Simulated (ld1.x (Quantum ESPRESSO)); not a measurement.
**LDA (PZ) ultrasoft dataset for vanadium (V), scalar-relativistic all-electron reference.**

vanadium (V), ultrasoft, made with ld1.x (Quantum ESPRESSO) 7.5 (LDA (PZ), scalar-relativistic). Core [Ne] 3s2, reference 3p6 3d3 4s2 4p0. Waves: 4s (bound): rcut 2.20, rcutus 2.70 bohr; 4s channel at 0.65 Ry: rcut 2.20, rcutus 2.70 bohr; 3p (bound): rcut 1.60, rcutus 1.90 bohr; 4p (bound, empty): rcut 1.60, rcutus 1.90 bohr; 3d (bound): rcut 1.35, rcutus 1.50 bohr; 3d channel at -0.1 Ry: rcut 1.35, rcutus 1.50 bohr. Local part: all-electron potential smoothed inside 2.30 bohr (lloc = -2). Core correction: a·sin(br)/r model core, default radius (core density twice the valence density). Augmentation charge: PSQ, inside the norm-conserving radii.

Problem. Estimate the cutoffs (Ry, on a coarse ladder) from which the occupation-weighted sum of valence levels, in a spherical-Bessel basis at the reference potential, stays within 10 and 1 mRy of its value at 400 Ry.

Solution. 40 Ry and 70 Ry.

Problem. What does a ghost test show?

Solution. No extra level below or beside the all-electron valence levels (s, p, d, f tested).

Problem. Is the overlap operator S = 1 + Σ q|β⟩⟨β| positive definite (Bessel basis up to 400 Ry)?

Solution. Yes: its lowest eigenvalue is 0.09 (p channel).

Problem. Which valence shell sets the plane-wave cutoff?

Solution. 3d: its level needs 50 Ry to come within 1 mRy, against 25 Ry for 3p.

Its largest configuration-test error is -13 meV (3p6 3d3 4s0 4p0). Test run stopped at test 3 of 9 (negative rho).

Time and hardware: the calculation behind this needed 1.3 s of wall time on one thread (processor not recorded).
